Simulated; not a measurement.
Fm13+, 87 electrons, occupied as [Hg] 5f5 6p2.

Method: scalar-relativistic Kohn-Sham, PBE, spin-unpolarised, spherical densities, point nucleus; computed with a radial shooting solver on a logarithmic mesh with Libxc functionals.

Energy parts (eV):
total: -943822.17
kinetic: 1160383.38
electron-nucleus: -2414575.85
Hartree: 325090.71
exchange-correlation: -14720.41

Orbitals (lengths in bohr, moments of r in powers of bohr):
| orbital | occ. | eigenvalue (eV) | <r> | <1/r> |
|---|---|---|---|---|
| 1s | 2 | -143241.2 | 0.01196 | 145.0 |
| 2s | 2 | -27876.82 | 0.05020 | 34.17 |
| 2p | 6 | -22391.66 | 0.04811 | 26.91 |
| 3s | 2 | -7403.967 | 0.1299 | 12.46 |
| 3p | 6 | -5912.161 | 0.1364 | 10.45 |
| 3d | 10 | -4795.250 | 0.1247 | 9.593 |
| 4s | 2 | -2154.005 | 0.2788 | 5.458 |
| 4p | 6 | -1668.826 | 0.3045 | 4.670 |
| 4d | 10 | -1243.084 | 0.3145 | 4.213 |
| 4f | 14 | -813.0837 | 0.3039 | 3.876 |
| 5s | 2 | -678.8809 | 0.5623 | 2.541 |
| 5p | 6 | -521.2998 | 0.6345 | 2.167 |
| 5d | 10 | -371.8184 | 0.7174 | 1.857 |
| 5f | 5 | -228.5605 | 0.8660 | 1.482 |
| 6s | 2 | -270.1278 | 1.102 | 1.231 |
| 6p | 2 | -220.0040 | 1.263 | 1.052 |

The highest occupied level is 6p at -220.00 eV. For comparison, the ionisation energy in NIST's Atomic Spectra Database is 257 eV (theoretical). In exact Kohn-Sham theory the highest level is minus the ionisation energy, but local and semilocal functionals leave it too shallow, through self-interaction and a potential that decays too fast; potentials with the right tail come closer.

Beside tabulated values, note that spin-unpolarised runs miss the spin-polarisation part of the exchange energy of open shells, and scalar-relativistic runs lack spin-orbit coupling.

Run time: the calculation behind this took 0.19 s (wall time) on one thread (processor not recorded).
